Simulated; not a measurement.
Born–Oppenheimer molecular dynamics of CH₂SeSi (5 atoms, charge 0, multiplicity 1). It starts at the highest image of a converged band, a first-order saddle point between two minima.

The calculation used UKS PBE-D4/def2-SVP.

```json
{
  "ensemble": "NVE (velocity Verlet)",
  "time step": "0.5 fs",
  "steps asked": "190",
  "starting velocities drawn for": "300 K",
  "seed": "3916"
}
```

Frames 2.5 fs apart, positions in Å.

Velocities at 15 fs (Å/ps):

```
C -10.02 6.81 -5.43
Si 4.48 -0.96 3.23
Se -0.09 0.59 -0.73
H 5.55 -112.25 58.03
H -4.04 11.74 -25.81
```

```xyz
5
Properties=species:S:1:pos:R:3 time_fs=15 energy_less_start_eV=-0.921 T=2676
C -0.307 -0.913 1.005
Si 0.032 0.523 -0.087
Se 1.673 -0.915 -0.011
H -1.064 -1.106 0.273
H -0.323 1.889 -0.599
5
Properties=species:S:1:pos:R:3 time_fs=17.5 energy_less_start_eV=-1.399 T=3896
C -0.330 -0.891 0.994
Si 0.044 0.520 -0.078
Se 1.673 -0.913 -0.013
H -1.097 -1.443 0.381
H -0.325 1.913 -0.664
5
Properties=species:S:1:pos:R:3 time_fs=20 energy_less_start_eV=-1.141 T=3240
C -0.355 -0.865 0.980
Si 0.054 0.518 -0.068
Se 1.673 -0.912 -0.015
H -1.123 -1.803 0.500
H -0.304 1.903 -0.713
5
Properties=species:S:1:pos:R:3 time_fs=22.5 energy_less_start_eV=-0.903 T=2630
C -0.390 -0.847 0.958
Si 0.063 0.517 -0.058
Se 1.674 -0.910 -0.017
H -1.036 -2.020 0.692
H -0.264 1.853 -0.730
5
Properties=species:S:1:pos:R:3 time_fs=25 energy_less_start_eV=-1.306 T=3664
C -0.434 -0.843 0.931
Si 0.069 0.515 -0.049
Se 1.675 -0.909 -0.020
H -0.847 -2.018 0.932
H -0.218 1.787 -0.720
5
Properties=species:S:1:pos:R:3 time_fs=27.5 energy_less_start_eV=-1.471 T=4092
C -0.480 -0.849 0.900
Si 0.074 0.510 -0.039
Se 1.677 -0.909 -0.022
H -0.617 -1.842 1.182
H -0.189 1.755 -0.706
5
Properties=species:S:1:pos:R:3 time_fs=30 energy_less_start_eV=-1.551 T=4287
C -0.521 -0.841 0.861
Si 0.076 0.501 -0.027
Se 1.680 -0.908 -0.024
H -0.424 -1.734 1.480
H -0.189 1.780 -0.703
5
Properties=species:S:1:pos:R:3 time_fs=32.5 energy_less_start_eV=-1.079 T=3083
C -0.557 -0.829 0.818
Si 0.077 0.492 -0.013
Se 1.684 -0.909 -0.026
H -0.279 -1.633 1.786
H -0.216 1.823 -0.703
5
Properties=species:S:1:pos:R:3 time_fs=35 energy_less_start_eV=-0.902 T=2630
C -0.590 -0.832 0.791
Si 0.078 0.486 0.000
Se 1.688 -0.910 -0.029
H -0.218 -1.391 1.940
H -0.257 1.837 -0.690
5
Properties=species:S:1:pos:R:3 time_fs=37.5 energy_less_start_eV=-1.431 T=3980
C -0.619 -0.852 0.786
Si 0.079 0.486 0.011
Se 1.693 -0.911 -0.032
H -0.260 -1.045 1.899
H -0.298 1.805 -0.661
5
Properties=species:S:1:pos:R:3 time_fs=40 energy_less_start_eV=-1.299 T=3653
C -0.646 -0.880 0.794
Si 0.081 0.492 0.020
Se 1.699 -0.912 -0.035
H -0.369 -0.686 1.778
H -0.336 1.748 -0.631
5
Properties=species:S:1:pos:R:3 time_fs=42.5 energy_less_start_eV=-1.125 T=3194
C -0.674 -0.912 0.796
Si 0.083 0.498 0.028
Se 1.704 -0.914 -0.039
H -0.475 -0.346 1.797
H -0.369 1.718 -0.624
```

Of the whole run (95 fs, mean temperature of the second half 2409 K): The conserved energy stayed within 1.1 meV per atom of its start (net change -0.49 meV per atom), so the integration is sound. The kinetic energy rose, since the run started high on the potential surface and went downhill. A run of 0.095 ps of so small a system gives no equilibrium averages.

The run took 15 min on 2 threads of AMD EPYC (Zen 3), on a shared host, peak memory 0.17 GiB.
